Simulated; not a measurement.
All-electron atom: the seaborgium ion Sg+ in [Rn] 5f14 6d3 7s1.5 6f0.5 (fractional occupations, a model configuration). Calculated with a radial shooting solver on a logarithmic mesh with Libxc functionals: Dirac Kohn-Sham, PBE, spin-unpolarised, spherical densities, point nucleus; open shells fill j = l - 1/2 first.

Normalised radial functions P(r) = r R(r) (large component), r in bohr:

r,6p3/2,7p1/2
0.00275,0.0131,0.0208
0.004662,0.0311,0.0324
0.007905,0.0686,0.0494
0.0134,0.1314,0.0673
0.02273,0.1913,0.0657
0.03853,0.1352,0.0073
0.06533,-0.1326,-0.0872
0.1108,-0.2249,-0.0326
0.1893,0.2837,0.1328
0.321,0.0230,-0.0943
0.5443,-0.4837,-0.0762
0.9229,0.6422,0.2995
1.565,0.8802,-0.1276
2.653,0.2389,-0.6249
4.498,0.0129,-0.3973
7.627,0.0001,-0.0641
12.93,0.0000,-0.0016
21.93,0.0000,0.0000

6p3/2: eigenvalue -46.089 eV, 4 radial nodes at r = 0.0521, 0.145, 0.325, 0.711 bohr, <r> = 1.44 bohr, 90 % of the charge inside 2.08 bohr. 7p1/2 (empty): eigenvalue -10.358 eV, 5 radial nodes at r = 0.0401, 0.121, 0.277, 0.594, 1.42 bohr, <r> = 3.32 bohr, 90 % of the charge inside 4.84 bohr.

Cost: the run behind this took 0.27 s of wall time on one thread (processor not recorded).
